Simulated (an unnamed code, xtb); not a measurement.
Bond length: GFN2-xTB against B3LYP (VWN5) for 8 species with O–Si bonds (Å; each level at its own relaxed geometries; xtb for GFN2-xTB; the unnamed code for the rest; where no basis is named, def2-TZVP; DFT functionals carry a dispersion term only where D3 is named).

```
species                                                    quantity  GFN2-xTB    PBE  B3LYP (VWN5)  GFN2-xTB − B3LYP (VWN5)
---------------------------------------------------  --------------  --------  -----  ------------  -----------------------
CH8OSi2 (SMILES CO[SiH2][SiH3]), singlet             mean O–Si bond     1.627  1.667         1.652                   -0.025
Cl2H4O2Si2 (SMILES O[Si@H](Cl)[Si@H](O)Cl), singlet  mean O–Si bond     1.621  1.653         1.640                   -0.019
ClH5OSi2 (SMILES [SiH3]O[SiH2]Cl), singlet           mean O–Si bond     1.618  1.649         1.633                   -0.015
H6O3Si2 (SMILES O[Si](O)(O)[SiH3]), singlet          mean O–Si bond     1.633  1.659         1.647                   -0.013
Si(OH)4 (SMILES O[Si](O)(O)O), singlet               mean O–Si bond     1.625  1.649         1.636                   -0.012
SiOCl2, singlet                                      mean O–Si bond     1.503  1.526         1.511                   -0.008
Cl2H2O2Si2, Cl[Si@H]1O[Si@H](Cl)O1 (C2h), singlet    mean O–Si bond     1.667  1.687         1.673                   -0.005
SiCl3(OH), singlet                                   mean O–Si bond     1.618  1.636         1.622                   -0.004
```

Over these rows GFN2-xTB lies above B3LYP (VWN5) in 0 and below it in 8. Mean signed difference -0.013 Å (median -0.013), mean absolute 0.013 Å. Range: -0.025 (CH8OSi2 (SMILES CO[SiH2][SiH3]), singlet) to -0.004 (SiCl3(OH), singlet); nearest: SiCl3(OH), singlet.

B3LYP (VWN5) is itself an approximate functional, so these are differences between two approximations. How the rows were picked: each rests on the lowest structure that B3LYP (VWN5) found for a species, here main-group singlets alone whose bonds of this kind lie within 0.06 Å of each other, and only if it has the bonds drawn (isomer and cluster sets apart). 19 such values of this class stand on points that pass the checks (modes over 15 cm⁻¹, clear bonding, no singlet with degenerate open orbitals and, where defined, T1 under 0.022 for singlets or 0.03 for open shells and <S²> within 0.1 of the pure value); species with a large T1 in CCSD(T) are not taken. For 8 of them GFN2-xTB reaches like points (same bonds, angles within 12°, torsions within 30°, angle sums at three-coordinate atoms within 8°) that pass too; the other 11 are left out, so the spread may be understated. All of them are shown. Differences are taken before rounding.
